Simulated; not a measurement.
A search over several starts for the lowest SCF solution of GeC3⁺ at the given spin, in a small basis.

```yaml
crystal:
  periodic: [false, false, false]
  atoms:
    - {symbol: Ge, position_ang: [-1.188980, 1.133083, -0.296056]}
    - {symbol: C, position_ang: [0.983077, -0.933269, 0.240371]}
    - {symbol: C, position_ang: [-0.267243, -0.596663, -0.386799]}
    - {symbol: C, position_ang: [0.473146, 0.396850, 0.442484]}
basis:
  gaussian: {orbitals: def2-SVP}
total_charge: 1
magnetization: {spin_polarized: true, initial_magnetization: 1}
hamiltonian: {xc: pbe0, dispersion: d4}
output: {orbitals: {seedname: orbitals}}
```

```sh
$ dft run in.yaml --threads 4 --pin off --events-out ev --progress --plain --max-ram 3916MiB
```

It prints (some lines left out):

```
Functional definition: PBE0
756 factors; integrals over basis functions are off by at most 7.2e-4 eV
mean field evaluation 1: about -59577.1127 eV, gradient 4.4e1 eV
mean field evaluation 2: about -59470.6793 eV, gradient 1.2e2 eV
mean field evaluation 4: about -59591.2869 eV, gradient 1.8e1 eV
mean field evaluation 8: about -59593.3305 eV, gradient 4.1e-1 eV
mean field evaluation 16: about -59593.3317 eV, gradient 5.7e-4 eV
mean field -59593.33173756 eV, -2190.0145475441 hartree, gradient 8.5e-5 eV, S^2 0.758865; 0 other end points of the search recorded, 0 dependent functions left out
reference -59593.33175746 eV, -2190.0145482756 hartree; 25, 24 occupied and 49, 50 virtual orbitals, 756 factors
Total energy: -59593.41211618 eV, -2190.0175014042 hartree
```

Hardware: 4 threads of Arm Neoverse V1 on a shared host. Wall time 1.1 s.

The structure comes from a short search, and lower isomers may exist.
